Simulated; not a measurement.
Reactions of AlBFH₃O, SMILES `O[BH][AlH][F]`.

Program: an electronic-structure code. Geometries: PBE0-D4/def2-TZVP. ΔE: electronic, gas phase. CCSD(T)/CBS is the MP2 limit (def2-TZVPP, def2-QZVPP) plus CCSD(T) − MP2 in def2-TZVPP, frozen cores. This one scheme is used for every species. Functionals use def2-TZVPP. No spin–orbit coupling; open shells (•) take unrestricted orbitals. Elements past krypton have def2 core potentials. For Te outer-core shells are correlated without core-valence functions, which leaves a few kJ/mol of doubt a bond. Each species was taken in one conformer, which may not be the lowest.

```json
{"reaction": "`O[BH][AlH][F]` + CH₄ → `C[BH][AlH][F]` + H₂O", "CCSD(T)/CBS(def2) (kJ/mol)": "136"}
{"reaction": "`O[BH][AlH][F]` + H₂Te → `OB[TeH]` + `[F][AlH2]`", "CCSD(T)/CBS(def2) (kJ/mol)": "-89"}
{"reaction": "`O[BH][AlH][F]` + BH₃ → `[BH2][AlH][BH]O` + H–F", "CCSD(T)/CBS(def2) (kJ/mol)": "214"}
{"reaction": "`O[BH][AlH][F]` + `[SiH3]N[SiH3]` → `OBN([SiH3])[SiH3]` + `[F][AlH2]`", "CCSD(T)/CBS(def2) (kJ/mol)": "?"}
{"reaction": "`O[BH][AlH][F]` + H₂ → `[F][AlH2]` + `BO`", "CCSD(T)/CBS(def2) (kJ/mol)": "?"}
{"reaction": "`O[BH][AlH][F]` + H₂ → `O[BH][AlH2]` + H–F", "CCSD(T)/CBS(def2) (kJ/mol)": "174"}
{"reaction": "`O[BH][AlH][F]` + `C=C(O)[SiH3]` → `C=C([SiH3])[O][AlH][F]` + `BO`", "CCSD(T)/CBS(def2) (kJ/mol)": "-177"}
{"reaction": "`O[BH][AlH][F]` + `OBF` → `OBOBF` + `[F][AlH2]`", "CCSD(T)/CBS(def2) (kJ/mol)": "?"}
{"reaction": "`O[BH][AlH][F]` + CH₃NH₂ → `C[NH][AlH][F]` + `BO`", "CCSD(T)/CBS(def2) (kJ/mol)": "-135"}
{"reaction": "`O[BH][AlH][F]` → `[F][AlH]`• + `[BH]O`•", "CCSD(T)/CBS(def2) (kJ/mol)": "320"}
```

Question: Fill in the missing values. (Estimate.)

Answer: the program gave: `O[BH][AlH][F]` + `[SiH3]N[SiH3]` → `OBN([SiH3])[SiH3]` + `[F][AlH2]`: -151.6 kJ/mol; `O[BH][AlH][F]` + H₂ → `[F][AlH2]` + `BO`: -56.1 kJ/mol; `O[BH][AlH][F]` + `OBF` → `OBOBF` + `[F][AlH2]`: -148.5 kJ/mol.

Largest T1 diagnostic: 0.016, for `[BH]O`•.

Wall times of runs on species here (2 to 13 atoms): PBE0-D4/def2-TZVPP single point (23 runs), 0.05 to 6.5 s each on 2 to 4 threads; CCSD(T)/def2-TZVPP single point (23 runs), 0.1 s to 5.6 min each on 2 to 4 threads, plus one NVIDIA H100 GPU for one of the runs; PBE0-D4/def2-TZVP relaxation (23 runs), 0.15 s to 2 min each on 2 to 4 threads; MP2/def2-QZVPP single point (11 runs), 3.4 to 38 s each on 2 to 4 threads. They ran on various AMD EPYC, Arm Neoverse and Intel Xeon processors (where recorded). Some hosts and some GPUs were shared with other jobs. The program was a development build.
